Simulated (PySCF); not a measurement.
C₃H₉BO.
Structure used (PBE0-D3(BJ)/def2-SVP), in Å, numbered top down from 1:
```
atom  x, y, z in Å
C1     1.8091    0.1782    0.1101
C2     0.7284   -0.0684    1.1673
B3    -0.6645   -0.4529    0.5275
C4    -1.5329    0.5947   -0.2770
O5    -1.0920   -1.7322    0.7102
H6     2.7800    0.4292    0.5662
H7     1.5423    1.0098   -0.5618
H8     1.9687   -0.7112   -0.5206
H9     0.6041    0.8482    1.7726
H10    1.0523   -0.8639    1.8581
H11   -2.0556    1.2419    0.4511
H12   -0.9110    1.2689   -0.8866
H13   -2.3030    0.1508   -0.9282
H14   -1.9348   -1.9074    0.2789
```

Level: PBE0/pcSseg-1 in PySCF, non-relativistic, on one gas-phase PBE0-D3(BJ)/def2-SVP geometry that isn't relaxed in the solvent. The solvent is an IEF-PCM continuum (cavity from Bondi-type radii × 1.2). Specific hydrogen bonds and non-electrostatic terms are outside this model.

```csv
run,E − E(gas) (kJ/mol),HOMO (eV),HOMO–LUMO gap (eV),dipole (D)
gas,0.00,-8.09,8.66,1.48
P,-11.93,-8.03,8.67,1.75
Q,-16.74,-8.02,8.68,1.87
```

**Question.** The runs were made in acetonitrile and chloroform. Which run belongs to which solvent?

**Answer.** P = chloroform, Q = acetonitrile. The dielectric constants are 4.711 (chloroform), 35.69 (acetonitrile), and the energy falls further as ε rises. In this model the ground state sees the solvent through ε alone.

**Question.** How constant is the ratio of the lowering to (ε − 1)/(2ε + 1)?

**Answer.** 
```json
{"solvent": "chloroform", "(ε − 1)/(2ε + 1)": "0.356", "E − E(gas) (kJ/mol)": "-11.93", "ratio (kJ/mol)": "-33.5", "polarisation term (kJ/mol)": "-12.84"}
{"solvent": "acetonitrile", "(ε − 1)/(2ε + 1)": "0.479", "E − E(gas) (kJ/mol)": "-16.74", "ratio (kJ/mol)": "-34.9", "polarisation term (kJ/mol)": "-18.59"}
```

The ratio changes by +4.2 % in size from chloroform to acetonitrile. The polarisation term is half the interaction of the solute with the induced surface charges.

Hardware: an Arm Neoverse V2 with one thread (shared host). Cost: 8.6 s, 0.76 GiB resident at most. This is the whole shielding run at PBE0/pcSseg-1 in acetonitrile, SCF included.
